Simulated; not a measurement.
Consider the substitution at a C–C bond: `CC1(C)BN1` + `C[NH][AlH][F]` → `C[N](C)[AlH][F]` + `CC1BN1`.

Computed with an electronic-structure code on PBE0-D4/def2-TZVP structures; ΔE is electronic, products minus reactants. CCSD(T)/CBS is the MP2 limit (def2-TZVPP, def2-QZVPP) plus CCSD(T) − MP2 in def2-TZVPP, frozen cores. Functionals use def2-TZVPP. B3LYP here is the variant with VWN-RPA as its local correlation; programs differ in this. One conformer a species, not always the lowest.

| level | ΔE (kJ/mol) | difference from CCSD(T)/CBS |
| --- | --- | --- |
| PBE-D4 | 34.1 | -4.8 |
| r2SCAN-D4 | 36.4 | -2.5 |
| PBE0-D4 | 35.8 | -3.1 |
| B3LYP-D4 | 33.9 | -5.0 |
| ωB97X-V | 35.5 | -3.4 |
| ωB97M-V | 37.0 | -1.9 |
| B2PLYP | 35.4 | -3.5 |
| PBE | 33.9 | -5.0 |
| r2SCAN | 36.3 | -2.6 |
| PBE0 | 35.6 | -3.3 |
| B3LYP | 33.7 | -5.2 |
| HF/def2-TZVPP | 35.3 | -3.6 |
| MP2/def2-TZVPP | 39.1 | 0.2 |
| SCS-MP2/def2-TZVPP | 36.9 | -2.0 |
| CCSD/def2-TZVPP | 36.7 | -2.2 |
| CCSD(T)/def2-TZVPP | 36.7 | -2.2 |
| HF/def2-QZVPP | 35.5 | -3.4 |
| MP2/def2-QZVPP | 40.5 | 1.6 |
| SCS-MP2/def2-QZVPP | 38.4 | -0.5 |
| HF/CBS(def2) | 35.5 | -3.4 |
| MP2/CBS(def2) | 41.3 | 2.4 |
| CCSD/CBS(def2) | 38.9 | 0.0 |
| CCSD(T)/CBS | 38.9 | 0 |

Largest T1 diagnostic among the species: 0.013.

CCSD(T)/CBS has its own doubt, a few kJ/mol and more with outer-core shells, so smaller differences from it don't rank the levels.

Wall times of runs on species here (9 to 13 atoms): PBE-D4/def2-TZVPP single point (4 runs), 1.7 to 2.9 s each; r2SCAN-D4/def2-TZVPP single point (4 runs), 2.6 to 6 s each; PBE0-D4/def2-TZVP relaxation (4 runs), 15 to 27 s each; PBE0-D4/def2-TZVP vibrational analysis (3 runs), 2.2 min each. They ran on 2 to 4 threads of various Arm Neoverse and Intel Xeon processors (where recorded). Some hosts were shared with other jobs. The program was a development build.
